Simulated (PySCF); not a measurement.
C2H10FNSi2, SMILES FC[SiH2]NC[SiH3]. Atoms are numbered in the order given.

```xyz
16

F     -2.7071     1.0232     0.9966
C     -2.5363    -0.2312     0.4113
Si    -1.2044    -0.1169    -0.9469
N      0.3558     0.3656    -0.3717
C      1.1786    -0.4141     0.5482
Si     3.0238    -0.2385     0.1244
H     -3.5053    -0.5711    -0.0017
H     -2.2497    -0.9540     1.1984
H     -1.6331     0.9039    -1.9414
H     -1.1160    -1.4800    -1.5560
H      0.5839     1.3548    -0.3969
H      1.0027    -0.1636     1.6148
H      0.9187    -1.4834     0.4491
H      3.8747    -0.9201     1.1462
H      3.3724     1.2141     0.0978
H      3.2996    -0.8213    -1.2195
```
Charge 0, spin multiplicity 1.

The structure is a stationary point at B3LYP-D3(BJ)/def2-SVP. The structure was generated by enumeration, and PubChem lists no compound with its InChIKey, so it may never have been made. One conformer was computed; it need not be the lowest.

Two levels are set side by side: PBE/pcSseg-1 (PySCF) and B3LYP/pcSseg-1 (PySCF). GIAO shifts against CFCl3 (¹⁹F), NH3 (¹⁵N), TMS (²⁹Si), TMS (¹H), TMS (¹³C) at the same level; non-relativistic, no solvent, atoms listed together averaged. Differences are taken from unrounded values.

| quantity | B3LYP | PBE | PBE minus B3LYP |
|---|---|---|---|
| δ(¹⁹F) of F1 (ppm) | -302.8 | -320.2 | -17.4 |
| δ(¹³C) of C2 (ppm) | 81.4 | 82.4 | 1.0 |
| δ(²⁹Si) of Si3 (ppm) | -34.2 | -33.2 | 1.0 |
| δ(¹⁵N) of N4 (ppm) | 21.1 | 25.2 | 4.1 |
| δ(¹³C) of C5 (ppm) | 30.8 | 31.8 | 1.1 |
| δ(²⁹Si) of Si6 (ppm) | -65.3 | -68.5 | -3.2 |
| δ(¹H) of H11 (ppm) | 0.40 | 0.47 | 0.06 |

Rough cost on one machine, each run with all the roots and properties that it gave: B3LYP against PBE within a factor of 2.
